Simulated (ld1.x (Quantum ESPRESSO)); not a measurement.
## Ra (Z = 88): TM pseudisation with LDA (PZ), scalar-relativistic reference atom.

Input for ld1.x (Quantum ESPRESSO) 7.5:

```
&input
   title='Ra', zed=88., rel=1, dft='PZ', iswitch=3,
   config='[Rn] 6d0 7s1.5 7p0.5',
   nld=3, rlderiv=4.55, eminld=-2.0, emaxld=5.0, deld=0.02
 /
 &inputp
   pseudotype=2, tm=.true., lloc=-2, rcloc=3.70,
   nlcc=.true., rcore=1.80,
   file_pseudopw='Ra.UPF', file_wfcaegen='ae.wfc', file_wfcncgen='nc.wfc', file_beta='beta', file_chi='chi'
 /
3
7S  1  0   1.50   0.00  4.20  4.20  0.0
7P  2  1   0.50   0.00  3.65  3.65  0.0
6D  3  2   0.00   0.00  4.20  4.20  0.0
 &test
   configts(1)='6d0 7s1.5 7p0.5'
 /
```

Command:

```bash
ld1.x < Ra.in > Ra.out
```

Output (shortened: banner, matrices, multipoles, cross overlaps and the repeated all-electron block are left out):

```
Program LD1 v.7.5
     --------------------------- All-electron run ----------------------------

     Ra
     scalar relativistic calculation

     atomic number is 88.00
     dft =PZ   lsd =0 sic =0 latt =0  beta=0.20 tr2=1.0E-14
     Exchange-correlation= PZ
                           (   1   1   0   0   0   0   0)
     mesh =1287 r(mesh) =  99.25211 a.u. xmin = -7.00 dx = 0.01250
     1 Ry =  13.60569312 eV, c = 137.03599908

     n l     nl                  e(Ry)          e(Ha)          e(eV)
     1 0     1S 1( 2.00)     -7656.0544     -3828.0272   -104165.9270
     2 0     2S 1( 2.00)     -1407.1409      -703.5705    -19145.1279
     2 1     2P 1( 6.00)     -1185.5466      -592.7733    -16130.1829
     3 0     3S 1( 2.00)      -349.0602      -174.5301     -4749.2058
     3 1     3P 1( 6.00)      -286.8466      -143.4233     -3902.7467
     4 0     4S 1( 2.00)       -85.6141       -42.8070     -1164.8387
     4 1     4P 1( 6.00)       -65.2637       -32.6319      -887.9580
     3 2     3D 1(10.00)      -229.2120      -114.6060     -3118.5876
     5 0     5S 1( 2.00)       -17.8808        -8.9404      -243.2800
     5 1     5P 1( 6.00)       -11.7838        -5.8919      -160.3267
     4 2     4D 1(10.00)       -43.5693       -21.7847      -592.7906
     6 0     6S 1( 2.00)        -2.6384        -1.3192       -35.8970
     5 2     5D 1(10.00)        -5.1429        -2.5714       -69.9721
     4 3     4F 1(14.00)       -20.1041       -10.0520      -273.5298
     6 1     6P 1( 6.00)        -1.2783        -0.6391       -17.3917
     6 2     6D 1( 0.00)        -0.1409        -0.0704        -1.9169
     7 0     7S 1( 1.50)        -0.2818        -0.1409        -3.8337
     7 1     7P 1( 0.50)        -0.1023        -0.0512        -1.3921

     final scf error:  4.3E-15 reached in  29 iterations

     Etot =  -49922.988068 Ry,  -24961.494034 Ha, -679236.855441 eV

     Ekin =   57747.360044 Ry,   28873.680022 Ha,  785692.859423 eV
     Encl = -125621.764689 Ry,  -62810.882344 Ha,-1709171.179925 eV
     Eh   =   18798.538192 Ry,    9399.269096 Ha,  255767.141795 eV
     Exc  =    -847.121615 Ry,    -423.560808 Ha,  -11525.676733 eV

     normalization and overlap integrals

     s(1S/1S) =  1.000000  <r> =   0.0146  <r2> =    0.0003  r(max) =   0.0087
     s(2S/2S) =  1.000000  <r> =   0.0612  <r2> =    0.0045  r(max) =   0.0516
     s(2P/2P) =  1.000000  <r> =   0.0564  <r2> =    0.0039  r(max) =   0.0438
     s(3S/3S) =  1.000000  <r> =   0.1579  <r2> =    0.0285  r(max) =   0.1455
     s(3P/3P) =  1.000000  <r> =   0.1612  <r2> =    0.0301  r(max) =   0.1474
     s(4S/4S) =  1.000000  <r> =   0.3440  <r2> =    0.1335  r(max) =   0.3239
     s(4P/4P) =  1.000000  <r> =   0.3690  <r2> =    0.1546  r(max) =   0.3448
     s(3D/3D) =  1.000000  <r> =   0.1463  <r2> =    0.0250  r(max) =   0.1207
     s(5S/5S) =  1.000000  <r> =   0.7309  <r2> =    0.5974  r(max) =   0.6857
     s(5P/5P) =  1.000000  <r> =   0.8254  <r2> =    0.7653  r(max) =   0.7673
     s(4D/4D) =  1.000000  <r> =   0.3845  <r2> =    0.1702  r(max) =   0.3491
     s(6S/6S) =  1.000000  <r> =   1.6701  <r2> =    3.1212  r(max) =   1.5071
     s(5D/5D) =  1.000000  <r> =   0.9962  <r2> =    1.1309  r(max) =   0.8804
     s(4F/4F) =  1.000000  <r> =   0.3877  <r2> =    0.1772  r(max) =   0.3081
     s(6P/6P) =  1.000000  <r> =   2.0922  <r2> =    4.9443  r(max) =   1.8407
     s(6D/6D) =  1.000000  <r> =   4.0800  <r2> =   20.0578  r(max) =   2.9599
     s(7S/7S) =  1.000000  <r> =   4.6177  <r2> =   24.0898  r(max) =   3.9955
     s(7P/7P) =  1.000000  <r> =   6.6968  <r2> =   50.9648  r(max) =   5.6699

     ------------------------ End of All-electron run ------------------------

     --------------------- Generating NC pseudopotential ---------------------

      Generating local potential from pseudized AE potential:
      Matching radius rcloc =   3.7000
      Enforcing V''(0)=0 (lloc=-2)

      Local pseudo, rcloc= 3.661 Estimated cut-off energy=     2.43 Ry

      Computing core charge for nlcc:

       r > 1.82 : true rho core
       r < 1.82 : rho core = a sin(br)/r    a=   5.29  b=   1.32

      Integrated core pseudo-charge :  12.18

      Wfc   7S  rcut= 4.148  Using Troullier-Martins method

      Wfc   7P  rcut= 3.661  Using Troullier-Martins method

      Wfc   6D  rcut= 4.148  Using Troullier-Martins method

     ------------------- End of pseudopotential generation -------------------

     Computing logarithmic derivative in   4.55594
     Computing logarithmic derivative in   4.55594
     Computing the partial wave expansion
     R is outside the sphere for l=    0 j= 0.00
     R is outside the sphere for l=    1 j= 0.00
     R is outside the sphere for l=    2 j= 0.00

     ---------------------- Testing the pseudopotential ----------------------

     Ra
     scalar relativistic calculation

     atomic number is 88.00   valence charge is  2.00
     dft =PZ   lsd =0 sic =0 latt =0  beta=0.20 tr2=1.0E-14
     mesh =1287 r(mesh) =  99.25211 xmin = -7.00 dx = 0.01250

     n l     nl             e AE (Ry)        e PS (Ry)    De AE-PS (Ry)
     3 2     6D   1( 0.00)       -0.14089       -0.14089        0.00000
     1 0     7S   1( 1.50)       -0.28177       -0.28178        0.00000
     2 1     7P   1( 0.50)       -0.10232       -0.10231       -0.00000

     eps = 5.7E-18  iter =  4

     Etot =  -49922.988068 Ry,  -24961.494034 Ha, -679236.855441 eV
     Etotps =   -12.529463 Ry,      -6.264732 Ha,    -170.472031 eV

     Ekin =       0.310143 Ry,       0.155071 Ha,       4.219706 eV
     Encl =      -1.732952 Ry,      -0.866476 Ha,     -23.578018 eV
     Ehrt =       0.703832 Ry,       0.351916 Ha,       9.576116 eV
     Ecxc =     -12.037832 Ry,      -6.018916 Ha,    -163.783044 eV
     (Ecc =     -11.434044 Ry,      -5.717022 Ha,    -155.568100 eV)
     Epseu=       0.227347 Ry,       0.113673 Ha,       3.093209 eV

     ---------------------- End of pseudopotential test ----------------------
```

Generation and configuration tests took about 2.9 s on one core of a shared server CPU.
